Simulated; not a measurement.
Harmonic frequencies (cm⁻¹) at PBE0-D4/def2-TZVP from the program: 160, 190, 262, 282, 392, 468, 545, 708, 778, 972, 998, 1030, 1068, 1191, 1213, 1291, 1318, 1355, 1561, 3171, 3177.

Q: Which molecule is it?
A. `F[C@H]1[C@H](F)C1(F)F`
B. `FC(F)=CC(F)F`
C. `F/C=C(\F)C(F)F`
D. `FCOC(F)(F)F`

A: A.

Wall-clock times of runs on species here: PBE0-D4/def2-TZVP vibrational analysis (4 runs), 2.3 to 2.4 min each. They ran on 4 threads of Arm Neoverse V1. Shared hosts; development build.
